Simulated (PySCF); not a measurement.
# Dipole response of Fr (francium, neutral)

[Rn] 7s1, 2S determinant. Calculation: PySCF 2.14, in aug-cc-pVTZ-X2C; the spin-free X2C one-electron Hamiltonian (Gaussian nucleus). Coupled (time-dependent) response in atomic units; α is the mean over directions.

```tsv
method	mean α (bohr³)	C₆ (like pair)	S(−4)
revPBE	403.5	7245	134800
```

S(−4) is the Cauchy moment in α(ω) = α(0) + S(−4) ω² + …

Reference α: 317.8 ± 2.4 bohr³ (recommended; Schwerdtfeger and Nagle, table of static dipole polarizabilities (2023 update)).

α(iu) at revPBE:

```tsv
u (hartree)	α(iu) (bohr³)
0	403.5
0.0500	224.5
0.100	105.3
0.200	44.17
0.300	28.30
0.500	16.77
0.750	10.62
1.00	7.370
1.50	4.174
2.00	2.716
3.00	1.436
5.00	0.6035
```

Spin-orbit coupling, which splits the p, d and f shells strongly at this Z, is absent.
